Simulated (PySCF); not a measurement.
Structure problem from calculated spectra and properties.

Formula: C6H4F2.

| Item | Value |
| --- | --- |
| 1H NMR | chemical shifts (computed TMS as zero) by class: 7.36 (2 H), 7.29 (2 H) ppm [GIAO B97-2/pcSseg-2] |
| Dipole | 2.48 D [B97-2/pcSseg-2] |
| 13C NMR | chemical shifts (computed TMS as zero) by class: 161.0 (2 C), 130.2 (2 C), 123.8 (2 C) ppm [GIAO B97-2/pcSseg-2] |
| Couplings | largest of the computed one-bond spin–spin couplings (means over like bonds): 19F–13C -314.8 (×2), 13C–1H +168.8 (×2), 13C–1H +168.5 (×2), 13C–13C +84.0, 13C–13C +74.3 (×2), 13C–13C +59.8 (×2), 13C–13C +58.5 Hz [B3LYP/pcJ-2, spin–dipole term left out for some pairs] |
| NMR, other nuclei | isotropic shieldings of nuclei other than C and H, by class: 317 (2 F) ppm [GIAO B97-2/pcSseg-2] |
| Rotational structure | rotational constants A, B, C: 3.294, 2.248, 1.336 GHz [PBE0-D3(BJ)/def2-TZVP] |

Electronic properties: PySCF, gas phase, density fitting. Levels stand in brackets. Geometry: PBE0-D3(BJ)/def2-TZVP; no solvent, vibrations or thermal averaging. NMR classes are plain means over equivalent atoms (diastereotopic ones count apart unless rotation or inversion swaps them), as if these changed places fast.

**Question.** What is the compound? Reason from the data.

**Answer.** Numbering: `[F:1][c:2]1[cH:3][cH:4][cH:5][cH:6][c:7]1[F:8]`. Its formula, C6H4F2, gives 4 degrees of unsaturation: 1 ring and 3 π bonds in the structure found (Kekulé form). 6 carbons fall into 3 classes; from least to most shielded: aromatic C–F carbon [C2/C7] (161.0 ppm, 2 C), aromatic CH carbon [C4/C5] (130.2 ppm, 2 C), aromatic CH carbon [C3/C6] (123.8 ppm, 2 C). Hydrogen classes from least to most shielded: 2 H on 2 aromatic CH carbons, C3/C6 (7.36 ppm), 2 H on 2 aromatic CH carbons, C4/C5 (7.29 ppm). The other shieldings belong to: 317 ppm, aryl fluorine [F1/F8]. The couplings run between: -314.8 Hz, aryl fluorine [F1] and aromatic C–F carbon [C2] (with 1 like pair); +168.8 Hz, aromatic CH carbon [C4] and its hydrogen (with 1 like pair); +168.5 Hz, aromatic CH carbon [C3] and its hydrogen (with 1 like pair); +84.0 Hz, aromatic C–F carbon [C2] and aromatic C–F carbon [C7]; +74.3 Hz, aromatic C–F carbon [C2] and aromatic CH carbon [C3] (with 1 like pair); +59.8 Hz, aromatic CH carbon [C3] and aromatic CH carbon [C4] (with 1 like pair); +58.5 Hz, aromatic CH carbon [C4] and aromatic CH carbon [C5]. The optimised geometry has point group C2v and is an asymmetric top. Structure: `Fc1ccccc1F`. Computed isomers that give other values at the same levels: `Fc1ccc(F)cc1` (13C chemical shifts (computed TMS as zero) by class: 168.6 (2 C), 122.7 (4 C) ppm); `Fc1cccc(F)c1` (13C chemical shifts (computed TMS as zero) by class: 174.3 (2 C), 137.7 (1 C), 116.2 (2 C), 109.1 (1 C) ppm). The assignments are read from this structure; whether some other isomer fits the data as well wasn't checked.

Wall times with 12 atoms in the input: B97-2/pcSseg-2 NMR shielding (3 runs), 45 to 47 s each; B3LYP/pcJ-2 indirect spin-spin coupling, 2.3 min; PBE0-D3(BJ)/def2-TZVP geometry optimisation, 3.5 min. They ran on 2 threads of various AMD EPYC and Intel Xeon processors. The times give a sense of scale, and aren't a controlled comparison. The hosts were shared with other jobs.
